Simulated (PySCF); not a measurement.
# Vertical excitation energies

Species: In(NH3)Me3, C3H12InN.
SMILES: `[CH3][In]([CH3])([CH3])<-[NH3]`

Method: PySCF 2.14.0, density-fitted response routines, TDDFT PBE0/def2-SVPD, vertical, gas phase, core orbitals frozen in the response, def2 core potentials past Kr. Geometry: PBE0-D3(BJ)/def2-SVP; no solvent, vibrations or thermal averaging. Spin–orbit coupling is left out.

Q: List the vertical singlet excitations with oscillator strengths and describe the spectrum.

A: 

| state | E (eV) | E (hartree) | f | main configurations (H = HOMO, L = LUMO) |
| --- | --- | --- | --- | --- |
| S1 | 5.10 | 0.1875 | 0.022 | H→L (99%) |
| S2 | 5.11 | 0.1879 | 0.023 | H-1→L (99%) |
| S3 | 5.87 | 0.2158 | 0.063 | H→L+1 (98%) |
| S4 | 5.88 | 0.2162 | 0.064 | H-1→L+1 (98%) |
| S5 | 6.67 | 0.2450 | 0.0085 | H→L+2 (61%), H-1→L+3 (27%) |
| S6 | 6.68 | 0.2455 | 0.0042 | H→L+3 (73%), H-1→L+2 (21%) |
| S7 | 6.70 | 0.2462 | 0.023 | H-1→L+3 (62%), H→L+2 (30%) |
| S8 | 6.70 | 0.2462 | 0.022 | H-1→L+2 (71%), H→L+3 (21%) |
| S9 | 7.08 | 0.2601 | 0.105 | H-2→L (88%) |

Triplets (Tamm–Dancoff): T1 4.97 eV, H→L (96%); T2 4.98 eV, H-1→L (96%); T3 5.57 eV, H→L+1 (91%); T4 5.58 eV, H-1→L+1 (91%).

The lowest singlet comes at 243 nm (492 kJ/mol) in the ultraviolet; it is weak; its leading configuration is HOMO→LUMO (99%). The strongest level in the table is S9 at 7.08 eV (175 nm, f = 0.105). It is the last of those listed, so stronger ones may follow. S7/S8 lie within about 0.01 eV of each other. Löwdin shares by element: HOMO (one of a set within 0.03 eV) carbon 56% or more, indium 19%, hydrogen 5% or more (atoms not listed hold the other 21%); LUMO indium 41%, hydrogen 31% or more (atoms not listed hold the other 28%). Weighted by f, the mean energy of these states is 6.29 eV. The listed states span 1.98 eV, and the widest gap between neighbours is 0.78 eV (S4 to S5). Orbitals of the list HOMO-3 to LUMO+2 that lie within 0.01 eV of each other are written together with a slash and their weights summed (≥ marks a lower bound); for degenerate orbitals outside that list single weights are arbitrary. Singlets were solved by full linear response, triplets in the Tamm–Dancoff approximation. The highest level found (7.26 eV, f 0.014 so far) is left out, since the window may have cut off a degenerate partner.

Cost: the TDDFT PBE0/def2-SVPD run behind this (17 atoms in its input) took 2.1 min of wall time on one thread of Intel Xeon at 2.5 GHz, with a peak memory of 0.91 GiB. The host was shared with other jobs, which can slow a run.
